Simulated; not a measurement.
A nudged elastic band was laid between two geometries of ClF$_{3}$H$_{3}$O$_{2}$Ta (10 atoms, charge 0, multiplicity 1).

These are results of RKS BHLYP-D4/def2-SVP, not measurements.

```yaml
movable_images: 7
climbing_image: yes
spring: 5.0 eV/Å²
optimiser: quadratic models (default)
start_path: through a guess of the saddle point
force_threshold: 0.05 eV/Å
iteration_limit: 60
end_points: relaxed
```

Initial state:

```xyz
10
Properties=species:S:1:pos:R:3
Ta -0.042 -0.028 -0.079
F 1.746 0.555 -0.257
F 0.451 -0.687 1.628
F -0.247 0.236 -1.932
O -0.908 1.487 0.489
H -1.368 2.246 0.824
Cl -1.798 -1.613 -0.125
O 1.094 -1.873 -0.738
H 0.729 -2.745 -0.578
H 2.043 -1.879 -0.599
```

Final state:

```xyz
10
Properties=species:S:1:pos:R:3
Ta -0.411 -0.506 -0.171
F 1.797 0.377 -0.312
F 0.077 -1.075 1.572
F -0.359 0.008 -1.979
O -0.722 1.229 0.430
H -0.356 2.047 0.753
Cl -2.457 -1.530 -0.212
O 0.939 -1.833 -0.710
H 1.179 -2.534 -0.103
H 2.014 -0.486 -0.636
```

**Question.** What changes between the two ends?

**Answer.** Bonds broken: O8–H10. Bonds formed: F2–H10.

**Question.** What energy profile does the band end with?

**Answer.** It converged. The highest image is number 6 of 0 to 8, 106.2 kJ/mol above the first end and 5.3 kJ/mol above the last; the last end lies 100.8 kJ/mol above the first. A vibrational analysis at the climbing image gives one clearly imaginary mode, 531i cm⁻¹: a first-order saddle point. The orbitals stay closed-shell, which can raise the energy where a bond breaks towards radicals; this wasn't checked here.

```json
{"image": "0", "path coordinate (Å)": "0.00", "energy (kJ/mol)": "0.0", "O8–H10 (Å)": "0.96", "F2–H10 (Å)": "2.48"}
{"image": "1", "path coordinate (Å)": "0.45", "energy (kJ/mol)": "1.3", "O8–H10 (Å)": "0.96", "F2–H10 (Å)": "2.35"}
{"image": "2", "path coordinate (Å)": "0.89", "energy (kJ/mol)": "3.4", "O8–H10 (Å)": "0.96", "F2–H10 (Å)": "2.34"}
{"image": "3", "path coordinate (Å)": "1.34", "energy (kJ/mol)": "8.0", "O8–H10 (Å)": "0.96", "F2–H10 (Å)": "2.22"}
{"image": "4", "path coordinate (Å)": "1.79", "energy (kJ/mol)": "18.2", "O8–H10 (Å)": "0.97", "F2–H10 (Å)": "1.96"}
{"image": "5", "path coordinate (Å)": "2.24", "energy (kJ/mol)": "50.8", "O8–H10 (Å)": "1.01", "F2–H10 (Å)": "1.52"}
{"image": "6", "path coordinate (Å)": "2.68", "energy (kJ/mol)": "106.2", "O8–H10 (Å)": "1.32", "F2–H10 (Å)": "1.06"}
{"image": "7", "path coordinate (Å)": "2.89", "energy (kJ/mol)": "102.5", "O8–H10 (Å)": "1.54", "F2–H10 (Å)": "0.97"}
{"image": "8", "path coordinate (Å)": "3.11", "energy (kJ/mol)": "100.8", "O8–H10 (Å)": "1.73", "F2–H10 (Å)": "0.95"}
```

**Question.** What is the geometry of the highest image?

**Answer.** 
```xyz
10
Properties=species:S:1:pos:R:3
Ta -0.365 -0.429 -0.157
F 1.723 0.307 -0.275
F 0.104 -1.096 1.552
F -0.376 0.014 -1.981
O -0.740 1.277 0.450
H -0.430 2.134 0.728
Cl -2.383 -1.519 -0.207
O 1.067 -1.775 -0.740
H 1.279 -2.509 -0.164
H 1.823 -0.706 -0.574
```

**Question.** What are the harmonic wavenumbers there?

**Answer.** 531i, 84, 126, 149, 175, 199, 208, 221, 284, 351, 368, 402, 495, 506, 640, 677, 701, 766, 788, 965, 1282, 2032, 3984, 4064 cm⁻¹.

The band took 23 iterations and about 30 core-minutes.

Time of the run: 8.7 min on 4 threads of Arm Neoverse V1, on a shared host, peak memory 0.43 GiB.
